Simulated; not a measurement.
Input:

Input:
```yaml
crystal:
  periodic: [false, false, false]
  atoms:
    - {symbol: Sn, position_ang: [-0.02231820, 0.02218151, -0.01021587]}
    - {symbol: H, position_ang: [0.26167273, -1.13672385, -1.25421430]}
    - {symbol: H, position_ang: [-0.60513251, -0.78890477, 1.39467242]}
    - {symbol: H, position_ang: [1.45936983, 0.81655287, 0.37033548]}
basis:
  gaussian:
    orbitals: def2-TZVP
hamiltonian:
  xc: {name: PBE}
magnetization: {spin_polarized: true, initial_magnetization: 1}
relax: {f_tol: 0.003, max_steps: 100}
```

### Question
What final total energy does it print?

### Answer
-216.02714 Eh (PBE/def2-TZVP). The basis has 68 functions.
